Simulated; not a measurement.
Reactions of C3H12O7SiTi, SMILES `C[O][Ti]([O]C)([O]C)[O][Si](O)(O)O`.

Computed with an electronic-structure code on PBE0-D4/def2-TZVP structures; ΔE is electronic, products minus reactants. CCSD(T)/CBS adds triple-zeta CCSD(T) − MP2 to the extrapolated MP2 energy (def2 sets, frozen cores). This one scheme is used for every species. Functionals use def2-TZVPP. For Ti outer-core shells are correlated without core-valence functions, which leaves a few kJ/mol of doubt a bond. Scalar relativity is left out up to krypton. One conformer a species, not always the lowest.

```
                                                                                              reaction  PBE-D4 (kJ/mol)  r2SCAN-D4 (kJ/mol)
              `C[O][Ti]([O]C)([O]C)[O][Si](O)(O)O` + CH₄ → `C[Si](O)(O)O` + `C[O][Ti]([OH])([O]C)[O]C`              136                 148
        `C[O][Ti]([O]C)([O]C)[O][Si](O)(O)O` + `C=CS` → `C=CS[Si](O)(O)O` + `C[O][Ti]([OH])([O]C)[O]C`               71                  83
             `C[O][Ti]([O]C)([O]C)[O][Si](O)(O)O` + HCl → `O[Si](O)(O)Cl` + `C[O][Ti]([OH])([O]C)[O]C`               32                  37
`C[O][Ti]([O]C)([O]C)[O][Si](O)(O)O` + `O[SiH2]O` → `O[SiH2]O[Si](O)(O)O` + `C[O][Ti]([OH])([O]C)[O]C`               10                   7
              `C[O][Ti]([O]C)([O]C)[O][Si](O)(O)O` + H–F → `O[Si](O)(O)F` + `C[O][Ti]([OH])([O]C)[O]C`               -9                 -14
              `C[O][Ti]([O]C)([O]C)[O][Si](O)(O)O` + H₂O → `C[O][Ti]([OH])([O]C)[O]C` + `O[Si](O)(O)O`               28                  27
`C[O][Ti]([O]C)([O]C)[O][Si](O)(O)O` + `O[SiH2]F` → `O[Si](O)(O)O[SiH2]F` + `C[O][Ti]([OH])([O]C)[O]C`               17                  14
```

Give the CCSD(T)/CBS values in the same order. (An estimate is asked.)

The calculation gave: 152, 92, 47, 12, -3, 36, 18 kJ/mol.

Largest T1 diagnostic: 0.022, for `C[O][Ti]([OH])([O]C)[O]C`.

Wall-clock times of runs on species here (2 to 24 atoms): PBE-D4/def2-TZVPP single point (16 runs), 0.2 to 14 s each on 2 to 11 threads, plus one NVIDIA H100 GPU for 5 of the runs; PBE0-D4/def2-TZVP vibrational analysis (11 runs), 0.8 s to 4.1 min each on 2 to 4 threads. They ran on various AMD EPYC, Arm Neoverse and Intel Xeon processors (where recorded). Some hosts and some GPUs were shared with other jobs. The program was a development build.
